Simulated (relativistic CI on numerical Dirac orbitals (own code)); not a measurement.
**Line list: Electric-dipole lines, Fl¹⁰⁵⁺**

Calculated at this level of theory: Dirac-Coulomb-Breit CI, KLI orbitals optimised for each configuration, model QED, unscaled Slater integrals (own radial code, finite nucleus).

Configurations in the expansion (outside the closed core 1s2): 2s2 2p5, 2s 2p6, 2s2 2p4 3s, 2s2 2p4 3p, 2s2 2p4 3d, 2p6 3s, 2s 2p5 3s, 2p6 3p, 2s2 2p4 4s, 2p6 3d, 2s2 2p4 4p, 2s 2p5 3p, 2s2 2p3 3s2, 2s2 2p4 4d, 2s2 2p4 4f, 2s 2p5 3d. Levels of other configurations are missing.

```
λ vac (nm)                    Lower                     Upper   A (s⁻¹)  E lower (10³ cm⁻¹)  E upper (10³ cm⁻¹)
   0.03512      2s2 2p5 2P°_3/2 [1]    2s2 2p4 3d 2D_3/2 [89]  1.27e+16                   0              284743
   0.03513      2s2 2p5 2P°_3/2 [1]    2s2 2p4 3d 2F_5/2 [88]  8.19e+15                   0              284659
   0.05218      2s2 2p5 2P°_1/2 [2]   2s2 2p4 3d 2D_3/2 [103]  1.69e+16               98565              290213
   0.05219      2s2 2p5 2P°_3/2 [1]    2s2 2p4 3d 2D_5/2 [25]  5.20e+15                   0              191612
   0.05219      2s2 2p5 2P°_1/2 [2]   2s2 2p4 3d 2P_1/2 [102]  1.32e+16               98565              290166
   0.05219        2s 2p6 2S_1/2 [3]   2s 2p5 3d 2P°_3/2 [119]  1.20e+16              105702              297298
   0.05237      2s2 2p5 2P°_3/2 [1]    2s2 2p4 3d 2P_3/2 [24]  1.20e+16                   0              190964
   0.05237      2s2 2p5 2P°_3/2 [1]    2s2 2p4 3d 2D_5/2 [23]  1.11e+16                   0              190953
   0.05248        2s 2p6 2S_1/2 [3]   2s 2p5 3d 2P°_1/2 [116]  1.72e+16              105702              296262
   0.14660  2s2 2p4 3p 4D°_7/2 [10]    2s2 2p4 4d 4F_9/2 [42]  8.60e+14              183272              251483
   0.15021   2s2 2p4 3d 2F_7/2 [15]   2s2 2p4 4f 2G°_9/2 [47]  1.77e+15              185261              251833
   0.15029   2s2 2p4 3d 2F_5/2 [16]   2s2 2p4 4f 2G°_7/2 [48]  1.35e+15              185312              251850
   0.15031   2s2 2p4 3d 2D_3/2 [19]   2s2 2p4 4f 2F°_5/2 [58]  1.53e+15              186320              252849
   0.16020   2s2 2p4 3d 4F_9/2 [20]  2s2 2p4 4f 4G°_11/2 [57]  1.75e+15              190420              252843
   0.16021   2s2 2p4 3d 2F_7/2 [21]   2s2 2p4 4f 2G°_9/2 [59]  1.53e+15              190436              252853
   0.16062   2s2 2p4 3d 2D_5/2 [25]   2s2 2p4 4f 2F°_7/2 [65]  1.73e+15              191612              253869
   0.16147   2s2 2p4 3d 2D_5/2 [23]   2s2 2p4 4f 2F°_7/2 [60]  1.32e+15              190953              252882
   0.32950    2s2 2p4 3s 4P_5/2 [4]   2s2 2p4 3p 4D°_7/2 [10]  1.85e+14              152923              183272
   0.33010   2s2 2p4 3p 2D°_5/2 [7]    2s2 2p4 3d 2F_7/2 [15]  1.38e+14              154967              185261
   0.80926   2s2 2p4 4s 4P_5/2 [26]   2s2 2p4 4p 4D°_7/2 [32]  4.32e+13              236147              248504
```

Terms are leading LS components. Brackets give the number of a level in order of energy, since labels repeat. The list gives strong lines, with weight on those to low levels, without lines whose two gauges differ by over a factor of 2.5, among the lowest 175 of 205 levels, so that lines to higher ones, which can be the strongest, are missing. Levels whose partners in the same complex of configurations lie outside the list can be far off, and so can their lines. Rates are taken at the computed energies, electric ones in the length gauge.

At this charge energies of transitions that change n are usually good to better than 1 %, and those within a shell (Δn = 0) to a few per cent.

LS names give the leading component of a level, which can be under half, so a name can repeat, a term be missing and a line seem to break the LS rules.

The run behind this needed 1.2 s on one thread (processor not recorded).
